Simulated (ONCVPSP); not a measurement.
How hard is this germanium ONCV potential?

```json
{
 "Element": "Ge",
 "Generator": "ONCVPSP 4.0.1",
 "Type": "optimised norm-conserving Vanderbilt (ONCV)",
 "Functional": "LDA (Perdew-Zunger)",
 "Relativity": "scalar-relativistic",
 "Frozen core": "[Ar]",
 "Valence charge": "14",
 "Reference configuration": "3d10 4s1.75 4p2.25",
 "Partial waves": "4s: rc 1.25 bohr, ncon 3, nbas 6, qcut 4.3 1/bohr, 2 projectors, debl 0.5 Ha; 4p: rc 2.30 bohr, ncon 3, nbas 7, qcut 4.2 1/bohr, 2 projectors, debl 0.4 Ha; 3d: rc 0.75 bohr, ncon 3, nbas 7, qcut 17.8 1/bohr, 3 projectors, debl 1.6 Ha",
 "Local potential": "polynomial inside 0.70 bohr (lpopt 3, dvloc0 0 Ha)",
 "Core correction": "Teter function fitted to the true core (icmod 2), fcfact 0.65"
}
```

For each optimised wave give the share of its norm inside rc, the residual kinetic energy above qcut (Ha) and the cutoffs (Ha) for errors of 10, 1, 0.1 and 0.01 mHa per electron.

```tsv
wave	norm inside rc	residual KE	10 mHa	1 mHa	0.1 mHa	0.01 mHa
4s	0.112	8.2e-03	6.6	59.3	75.1	not reached
s projector 2	0.021	8.0e-04	3.8	7.8	89.0	109.5
4p	0.380	1.3e-05	1.9	2.9	6.8	10.0
p projector 2	0.167	1.5e-05	1.9	3.0	7.0	9.6
3d	0.606	8.2e-05	119.8	139.1	157.2	459.9
d projector 2	0.036	9.0e-06	93.8	121.0	141.1	158.3
d projector 3	0.039	2.2e-05	101.5	128.0	147.5	167.4
```

The occupied waves need 139 Ha and 157 Ha for 1 and 0.1 mHa. Note: ghosts flagged at negative energy: s at -1056.7 eV, s at -145.9 eV; GHOST(+) flagged for p at 31.0 eV. A true bound ghost makes a file unfit for plane-wave use.

Time and hardware: the ONCVPSP run behind this needed 3.6 s (wall time) on one thread (processor not recorded).
